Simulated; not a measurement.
One start relaxed at several levels (unnamed code in cc-pVDZ; no orbitals frozen; the program runs restricted): BeH2 (intended: SMILES [BeH2]), every atom displaced at random, sigma 0.10 A.

```xyz
3

Be    -0.0699     0.0647    -0.0539
H      0.6745    -0.6740     1.0231
H     -0.6046     0.6093    -0.9693
```
Charge 0, spin multiplicity 1.

FCI started from a stationary point reached with CCSD(T)/cc-pVDZ. Bonds are judged by distance (1.2 times the sum of covalent radii, 1.32 for bridging hydrogen, 1.5 where pieces are held stiffly; atoms across a flat four-ring of two O, N, S or halogen bridges, and doubly bridged s-block atoms, are not joined).

```csv
level,first stationary point,lowering from it (kcal/mol),final structure,point group,Be–H bonds (Å),lowest mode (cm⁻¹),"rough cost (core-s, shared machine)"
HF,minimum,0.0,same bonds,D∞h,1.339,754,4
B3LYP (VWN5),minimum,0.0,same bonds,D∞h,1.334,747,6
MP2,minimum,0.0,same bonds,D∞h,1.337,738,5
CCSD(T),minimum,0.0,same bonds,D∞h,1.338 to 1.339,723,10
FCI,minimum,0.0,same bonds,D∞h,1.338 to 1.339,723,100 (from a pre-relaxed start)
```

FCI: Full CI is exact only within this basis, and gives the lowest state of the symmetry of its starting determinant.
